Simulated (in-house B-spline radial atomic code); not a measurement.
Inner levels of berkelium as electrons are removed. A shift is the extra binding of the orbital against the neutral atom ([Rn] 5f9 7s2). The density at the nucleus is averaged over the nuclear charge. Computed with an all-electron radial atomic-structure program (B-spline basis): Dirac-Hartree-Fock, average of the configuration, finite nuclei.

| ion | configuration | shift of 1s1/2 (eV) | shift of 4s1/2 (eV) | shift of 2p3/2 (eV) | radius of 1s1/2 (bohr) | radius of 4s1/2 (bohr) | radius of 2p3/2 (bohr) | Σ<r²> (bohr²) | change of density at nucleus (bohr⁻³) |
| --- | --- | --- | --- | --- | --- | --- | --- | --- | --- |
| Bk22+ | [Xe] 4f14 5d7 | 518.77 | 504.6 | 518.21 | 0.012602 | 0.29277 | 0.052726 | 11.733 | -2192.06 |
| Bk23+ | [Xe] 4f14 5d6 | 559.76 | 542.4 | 559.06 | 0.012602 | 0.29266 | 0.052725 | 11.049 | -1741.7 |
| Bk24+ | [Xe] 4f14 5d5 | 601.55 | 580.8 | 600.69 | 0.012602 | 0.29254 | 0.052724 | 10.387 | -1275.43 |
| Bk25+ | [Xe] 4f14 5d4 | 644.12 | 619.79 | 643.09 | 0.012602 | 0.29242 | 0.052722 | 9.7461 | -792.91 |
| Bk26+ | [Xe] 4f14 5d3 | 687.48 | 659.36 | 686.26 | 0.012602 | 0.2923 | 0.052721 | 9.1252 | -294.18 |
| Bk27+ | [Xe] 4f14 5d2 | ? | ? | ? | ? | ? | ? | ? | ? |
| Bk28+ | [Xe] 4f14 5d1 | ? | ? | ? | ? | ? | ? | ? | ? |
| Bk29+ | [Xe] 4f14 | 822.25 | 781.51 | 820.34 | 0.012602 | 0.29188 | 0.052716 | 7.373 | 1297.67 |
| Bk30+ | [Kr] 4d10 4f14 5s2 5p5 | 874.07 | 825.63 | 869.5 | 0.012602 | 0.29173 | 0.052713 | 6.8957 | 1462.83 |
| Bk31+ | [Kr] 4d10 4f14 5s2 5p4 | 926.64 | 870.22 | 919.3 | 0.012602 | 0.29158 | 0.052711 | 6.4294 | 1626.78 |
| Bk32+ | [Kr] 4d10 4f14 5s2 5p3 | ? | ? | ? | ? | ? | ? | ? | ? |
| Bk33+ | [Kr] 4d10 4f14 5s2 5p2 | 1033.99 | 960.75 | 1020.85 | 0.012602 | 0.29126 | 0.052706 | 5.5283 | 1950.5 |
| Bk34+ | [Kr] 4d10 4f14 5s2 5p1 | 1088.77 | 1006.7 | 1072.58 | 0.012602 | 0.29109 | 0.052703 | 5.0927 | 2109.87 |
| Bk35+ | [Kr] 4d10 4f14 5s2 | 1144.29 | 1053.1 | 1124.96 | 0.012602 | 0.29092 | 0.052701 | 4.6668 | 2267.38 |

(1) Fill in the row of Bk27+.

(2) Fill in the row of Bk28+.

(3) Fill in the row of Bk32+.

Answers

(1) shift of 1s1/2 (eV): 731.62; shift of 4s1/2 (eV): 699.51; shift of 2p3/2 (eV): 730.2; radius of 1s1/2 (bohr): 0.012602; radius of 4s1/2 (bohr): 0.29216; radius of 2p3/2 (bohr): 0.052719; Σ<r²> (bohr²): 8.5234; change of density at nucleus (bohr⁻³): 220.48.

(2) shift of 1s1/2 (eV): 776.55; shift of 4s1/2 (eV): 740.23; shift of 2p3/2 (eV): 774.89; radius of 1s1/2 (bohr): 0.012602; radius of 4s1/2 (bohr): 0.29202; radius of 2p3/2 (bohr): 0.052717; Σ<r²> (bohr²): 7.9396; change of density at nucleus (bohr⁻³): 751.05.

(3) shift of 1s1/2 (eV): 979.94; shift of 4s1/2 (eV): 915.26; shift of 2p3/2 (eV): 969.75; radius of 1s1/2 (bohr): 0.012602; radius of 4s1/2 (bohr): 0.29142; radius of 2p3/2 (bohr): 0.052709; Σ<r²> (bohr²): 5.9737; change of density at nucleus (bohr⁻³): 1789.48.

Timing: 15 timed runs behind this took 0.86 to 2.5 s of wall time each (median 1.2 s), on one thread (processor not recorded).
